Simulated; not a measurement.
Geometry optimisation, RKS BLYP-D4/cc-pVDZ.

The input (input.yaml):

```yaml
crystal:
  periodic: [false, false, false]
  atoms:
    - { symbol: B, position_ang: [0.335075, 0.476243, -0.318251] }
    - { symbol: O, position_ang: [-0.223065, -0.278499, 2.121066] }
    - { symbol: H, position_ang: [-1.177524, -0.358595, 1.914482] }
    - { symbol: Cl, position_ang: [1.762524, -0.580499, -0.495066] }
    - { symbol: Cl, position_ang: [-1.257271, -0.019831, -0.990399] }
    - { symbol: "N", position_ang: [0.523798, 1.858696, 0.173991] }
    - { symbol: H, position_ang: [1.483006, 2.115005, 0.42322] }
    - { symbol: C, position_ang: [-0.429494, 2.970804, 0.123243] }
    - { symbol: H, position_ang: [-1.379209, 2.618264, -0.319963] }
    - { symbol: H, position_ang: [-0.648433, 3.377464, 1.135939] }
    - { symbol: H, position_ang: [-0.044039, 3.805488, -0.502251] }
    - { symbol: H, position_ang: [-0.071667, 0.69796, 2.020788] }
basis:
  gaussian: { orbitals: cc-pVDZ }
hamiltonian:
  xc: blyp
  dispersion: d4
relax:
  f_tol: 0.03
  max_steps: 50
```

Command:

```bash
$ dft run input.yaml --threads 4 --pin off --max-ram 5120MiB --backend cpu --events-out ev --progress --plain --runs-dir out
```

Where does it end, and by what steps?

It converged. The force dipped under the threshold on the way, but the program's further checks kept it going. After 42 steps the energy has fallen by 0.205 eV; H12 moved furthest, 1.52 Å.

```csv
step,energy less start (eV),largest force component (eV/Å),accepted
0,0.0000,2.018,yes
2,-0.0227,1.937,no
4,-0.1132,0.619,yes
6,-0.1245,0.036,yes
8,-0.1255,0.040,yes
10,-0.1261,0.139,yes
12,-0.1271,0.197,yes
14,-0.1226,0.813,no
16,-0.1336,0.056,yes
18,-0.1345,0.085,yes
20,-0.1384,0.408,yes
22,-0.1443,0.318,yes
24,-0.1512,0.102,yes
26,-0.1503,0.730,no
28,-0.1653,0.207,yes
30,-0.1851,0.105,yes
32,-0.1621,1.031,no
34,-0.1984,0.055,yes
36,-0.2013,0.053,yes
38,-0.2004,0.400,no
40,-0.2051,0.080,yes
42,-0.2055,0.011,yes
```

```xyz
12
Properties=species:S:1:pos:R:3
B 0.198 0.631 -0.339
O -0.462 0.006 2.409
H 0.174 -0.694 2.150
Cl 1.449 -0.673 -0.338
Cl -1.492 0.178 -0.783
N 0.573 1.950 -0.106
H 1.550 2.110 0.151
C -0.291 3.125 0.035
H -1.298 2.891 -0.351
H -0.385 3.425 1.101
H 0.117 3.984 -0.539
H -1.258 -0.251 1.898
```

Whether the end is a true minimum wasn't checked by a vibrational analysis.

The run took 84 s on 4 threads of Arm Neoverse V1, with other jobs on the host, peak memory 0.2 GiB.
